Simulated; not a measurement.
Results of a calculation; reference values are marked as such.
Ts, 117 electrons, occupied as [Rn] 5f14 6d10 7s2 7p4 6f1 (a chosen configuration; the ground configuration is not known). Level of theory: non-relativistic Kohn-Sham, revTPSS, spin-polarised, spherical densities, point nucleus; open shells are filled with parallel spins first (spin-orbit coupling, left out, can overturn this in heavy ions); meta-GGA in the generalised Kohn-Sham scheme; relativity is left out, which matters for an element this heavy (a radial shooting solver on a logarithmic mesh with Libxc functionals).

Unscreened Slater integrals over Kohn-Sham orbitals (eV). They are taken over the spin-up orbitals.

integral,value
"F0(6f,6f)",1.5613
"F2(6f,6f)",0.81153
"F4(6f,6f)",0.54301
"F6(6f,6f)",0.40261
"F0(6f,7p)",2.1549
"F2(6f,7p)",0.29350
"G2(6f,7p)",0.16660
"G4(6f,7p)",0.11141
"F0(6f,7s)",2.1756
"G3(6f,7s)",0.12834
"F0(6f,6d)",2.2334
"F2(6f,6d)",0.16652
"F4(6f,6d)",0.077688
"G1(6f,6d)",0.12419
"G3(6f,6d)",0.075341
"G5(6f,6d)",0.053294
"F0(7p,7p)",8.7867
"F2(7p,7p)",4.8866
"F0(7p,7s)",9.3518
"G1(7p,7s)",6.3827
"F0(7p,6d)",10.723
"F2(7p,6d)",3.4278
"G1(7p,6d)",0.97377
"G3(7p,6d)",0.91753
"F0(7s,7s)",10.089
"F0(7s,6d)",12.064
"G2(7s,6d)",1.5918
"F0(6d,6d)",18.690
"F2(6d,6d)",10.140
"F4(6d,6d)",6.9287

Derived for the open shells (J is the average intra-shell exchange parameter used in DFT+U). 7p: J = F2/5 = 0.9773 eV. 6f: F4/F2 = 0.669, F6/F2 = 0.496, J = (286 F2 + 195 F4 + 250 F6)/6435 = 0.06816 eV.

The run behind this took 1.1 s of wall time on one thread (processor not recorded).
